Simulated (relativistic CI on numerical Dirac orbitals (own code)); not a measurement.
## Level scheme of Rn⁷⁴⁺

Method of calculation: Dirac-Coulomb-Breit CI, orbitals from a KLI potential per configuration, model QED, unscaled Slater integrals (own radial code, finite nucleus).

Configuration list (outside the closed core [Ne]): 3s2, 3s 3p, 3p2, 3s 3d, 3d2, 3p 3d, 3p 4s, 3d 4s, 3s 4s, 3s 4p, 3s 4d, 3s 4f, 3s 5s, 3s 5p, 3s 5d, 4s2. Levels of other configurations are missing.

```csv
No.,Configuration,Term,J,E (Ry),%,Next component (%),jj configuration (%)
1,3s2,1S,0,0.000,99,,closed (99)
2,3s 3p,3P°,0,13.182,100,,3s 3p1/2 (100)
3,3s 3p,3P°,1,14.652,70,30 1P°,3s 3p1/2 (100)
4,3p2,3P,0,31.341,68,32 1S,3p1/2^2 (99)
5,3s 3p,3P°,2,69.227,100,,3s 3p3/2 (100)
6,3s 3p,1P°,1,72.569,70,30 3P°,3s 3p3/2 (99)
7,3p2,1D,2,85.699,51,25 3P,3p1/2 3p3/2 (76)
8,3p2,3P,1,86.069,100,,3p1/2 3p3/2 (100)
9,3s 3d,3D,1,88.228,100,,3s 3d3/2 (100)
10,3s 3d,3D,2,89.737,59,19 1D,3s 3d3/2 (76)
11,3s 3d,3D,3,100.450,100,,3s 3d5/2 (100)
12,3s 3d,1D,2,101.968,67,31 3D,3s 3d5/2 (97)
13,3p 3d,3F°,2,102.360,75,20 1D°,3p1/2 3d3/2 (100)
14,3p 3d,3D°,1,105.616,52,31 1P°,3p1/2 3d3/2 (100)
15,3p 3d,3P°,2,116.362,48,35 3D°,3p1/2 3d5/2 (100)
16,3p 3d,3F°,3,116.691,49,29 1F°,3p1/2 3d5/2 (100)
17,3p2,3P,2,142.705,65,35 1D,3p3/2^2 (100)
18,3p2,1S,0,144.470,68,32 3P,3p3/2^2 (99)
19,3p 3d,3D°,2,159.676,52,23 1D°,3p3/2 3d3/2 (100)
20,3p 3d,3F°,3,160.563,50,37 1F°,3p3/2 3d3/2 (99)
21,3p 3d,3P°,0,160.580,100,,3p3/2 3d3/2 (100)
22,3p 3d,3P°,1,160.609,57,38 3D°,3p3/2 3d3/2 (100)
23,3p 3d,3F°,4,170.860,100,,3p3/2 3d5/2 (100)
24,3p 3d,3P°,2,171.893,45,43 1D°,3p3/2 3d5/2 (100)
25,3p 3d,3D°,3,173.497,65,34 1F°,3p3/2 3d5/2 (99)
26,3p 3d,1P°,1,174.667,63,26 3P°,3p3/2 3d5/2 (100)
27,3d2,3F,2,177.725,71,25 1D,3d3/2^2 (100)
28,3d2,3P,0,180.181,67,33 1S,3d3/2^2 (99)
29,3d2,3F,3,189.560,100,,3d3/2 3d5/2 (100)
30,3d2,3P,2,190.622,50,27 1D,3d3/2 3d5/2 (100)
```

Energies count from the lowest computed level; ° marks odd parity. Filled j subshells are mostly left out of the jj labels.

The mean weight of the leading LS term, summed over parents, in these 30 levels is 72 %, and that of the leading jj configuration (from the same eigenvectors) 98 %, so jj coupling describes them better and the LS labels are nominal.

At this charge energies of transitions that change n are usually good to better than 1 %, and those within a shell (Δn = 0) to a few per cent.

LS names give the leading component of a level, which can be under half, so a name can repeat, a term be missing and a line seem to break the LS rules.

Cost: the calculation behind this took 0.64 s of wall time on one thread (processor not recorded).
